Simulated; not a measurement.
A nudged elastic band was laid between two geometries of C$_{2}$H$_{8}$B$_{2}$ClN (14 atoms, charge 0, multiplicity 1).

Computed with RKS PBE/def2-SVP.

```
movable images  : 7
climbing image  : yes
spring          : 5.0 eV/Å²
optimiser       : quadratic models (default)
start path      : through a guess of the saddle point
force threshold : 0.05 eV/Å
iteration limit : 60
end points      : relaxed
```

Image 0:

```xyz
14
Properties=species:S:1:pos:R:3
C -0.330 0.105 1.771
B 0.037 -0.277 0.283
C 0.948 -1.535 0.001
B -0.633 0.602 -1.018
N -0.146 1.723 -1.703
Cl -2.229 -0.059 -1.569
H 0.300 -0.373 2.550
H -1.365 -0.294 1.910
H -0.415 1.193 1.968
H 1.985 -1.117 -0.064
H 0.771 -2.045 -0.967
H 0.973 -2.282 0.822
H -0.648 2.155 -2.482
H 0.738 2.176 -1.473
```

Image 8:

```xyz
14
Properties=species:S:1:pos:R:3
C -0.470 0.030 1.742
B 0.121 -0.228 0.301
C 0.809 -1.612 -0.024
B 0.111 1.020 -0.863
N -0.836 1.336 -1.846
Cl 1.575 2.084 -0.771
H -0.053 -0.621 2.539
H -1.550 -0.249 1.651
H -0.462 1.087 2.076
H 1.903 -1.400 0.062
H 0.670 -1.973 -1.063
H 0.590 -2.429 0.693
H -1.691 0.799 -1.986
H -0.730 2.128 -2.483
```

**Question.** What changes between the two ends?

**Answer.** No bond is made or broken. The height of N5 over the plane of its neighbours goes from 0.00 to 0.00 Å. The two ends are copies of one structure, up to a mirror image or an exchange of like atoms.

**Question.** Give the energies along the band, and the barrier.

**Answer.** The run converged. The highest image is number 3 of 0 to 8, 0.99 eV above the ends, which have the same energy within 2 meV. The profile has 2 maxima (images 3, 5) with wells between them (image 4): this band takes more than one step, which may be the mechanism or a detour left from its start path. A vibrational analysis at the climbing image gives one clearly imaginary mode, 532i cm⁻¹: a first-order saddle point.

| image | path coordinate (Å) | energy (eV) | height of N5 over the plane of its neighbours (Å) |
| --- | --- | --- | --- |
| 0 | 0.00 | 0.00 | 0.00 |
| 1 | 1.44 | 0.01 | 0.00 |
| 2 | 2.88 | 0.05 | 0.02 |
| 3 | 4.32 | 0.99 | 0.41 |
| 4 | 6.28 | 0.01 | 0.00 |
| 5 | 8.24 | 0.03 | 0.00 |
| 6 | 10.19 | 0.03 | 0.00 |
| 7 | 12.15 | 0.02 | 0.00 |
| 8 | 14.11 | 0.00 | 0.00 |

**Question.** What is the geometry of the highest image?

**Answer.** 
```xyz
14
Properties=species:S:1:pos:R:3
C -0.411 0.047 1.778
B 0.017 -0.290 0.295
C 0.971 -1.523 0.026
B -0.536 0.639 -1.011
N 0.110 1.842 -1.539
Cl -2.068 0.011 -1.767
H -0.386 -0.830 2.458
H -1.369 0.590 1.901
H 0.388 0.738 2.143
H 1.713 -1.366 -0.784
H 0.301 -2.335 -0.345
H 1.484 -1.916 0.929
H 0.322 1.731 -2.542
H -0.552 2.634 -1.514
```

Run time: 5 min on 2 threads of Intel(R) Xeon(R) 6975P-C (Granite Rapids) (shared host), peak memory 0.32 GiB.
